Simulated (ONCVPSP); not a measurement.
# Before and after: ONCV potential for uranium

U (Z = 92), optimised norm-conserving Vanderbilt (ONCV), made with ONCVPSP 4.0.1 (PBE, scalar-relativistic). Core [Xe] 4f14 5d10, reference 5f3 6s2 6p6 6d1 7s1 (charge +1). Waves: 6s+7s: rc 2.05 bohr, ncon 4, nbas 7, qcut 5.1 1/bohr, 2 projectors; 6p: rc 2.50 bohr, ncon 4, nbas 8, qcut 6.9 1/bohr, 2 projectors, debl 3.1 Ha; 6d: rc 4.00 bohr, ncon 4, nbas 9, qcut 3.4 1/bohr, 2 projectors, debl 2.2 Ha; 5f: rc 2.00 bohr, ncon 3, nbas 7, qcut 7.9 1/bohr, 1 projector. Local part: polynomial inside 1.60 bohr (lpopt 3, dvloc0 4 Ha). Core correction: Teter function, fcfact 3.75, rcfact 1.6.

All-electron outer shells of the reference configuration (PBE, scalar-relativistic, ld1.x):

| shell | level (eV) | outermost node (bohr) | outermost maximum (bohr) |
| --- | --- | --- | --- |
| 5d | -105.03 | 0.43 | 0.80 |
| 6s | -53.94 | 0.78 | 1.35 |
| 6p | -29.31 | 0.89 | 1.61 |
| 5f | -9.38 | 0.44 | 1.05 |
| 7s | -9.29 | 1.74 | 3.33 |
| 6d | -7.87 | 1.07 | 2.35 |

Change: functional PW91.

Cutoffs: the cutoffs (Ha) at which the residual kinetic energy of the hardest occupied pseudo-wave falls to 1 and 0.1 mHa per electron; they do not see the model core or the augmentation charge, which bear on the density cutoff. Errors are all-electron minus pseudo energies relative to the spin-unpolarised reference configuration.

Task: Predict the effect on cutoff, ghosts and configuration errors.

Result: The potential gets neither clearly harder nor softer (26 Ha and 29 Ha → 26 Ha and 29 Ha); the lowest positive-energy flag moves from d at 16.6 eV to s at 158.7 eV; of the 4 tests that both files solve, the error grows in 2 and shrinks in 1 by more than 15 % and 0.3 meV (median size 8.1 → 4.4 meV); neither file shows a bound ghost.

| quantity | base | changed |
| --- | --- | --- |
| cutoff, loose | 26 Ha | 26 Ha |
| cutoff, tight | 29 Ha | 29 Ha |
| bound ghosts | none | none |
| GHOST(+) flags under 300 eV | d at 16.6 eV, s at 159.0 eV | s at 158.7 eV |
| error for 5f3 6s2 6p6 6d1 7s2, meV [ΔE -6.71 → -6.75 eV] | +1.9 | +3.0 |
| error for 5f3 6s2 6p6 6d1 7s0, meV [ΔE 12.05 → 12.08 eV] | -13 | -12 |
| error for 5f3 6s2 6p6 6d0 7s0, meV [ΔE 30.19 → 30.30 eV] | -18 | -5.4 |
| error for 5f3 6s2 6p6 6d1 7s1 7p1, meV [ΔE -3.52 → -3.54 eV] | +2.9 | +3.4 |
| s: phases at 2.08 bohr within 0.05 rad from the reference energy up to (Ha; the scan ends near 5) | to the end of the scan | to the end of the scan |
| p: phases at 2.53 bohr within 0.05 rad from the reference energy up to (Ha; the scan ends near 5) | to the end of the scan | to the end of the scan |
| d: phases at 4.07 bohr within 0.05 rad from the reference energy up to (Ha; the scan ends near 5) | 0.2 | 0.1 |
| f: phases at 2.03 bohr within 0.05 rad from the reference energy up to (Ha; the scan ends near 5) | 0.8 | 0.8 |
| rms error of d²Exc/dni dnj with the model core, mHa | 1.72 | 1.60 |

The phases are scanned on a grid, which can step over a narrow ghost, so a range of agreement may be shorter than given.

Cost: of two timed runs behind this, the shorter took 11 s of wall time and the longer 12 s, on one thread (processor not recorded).
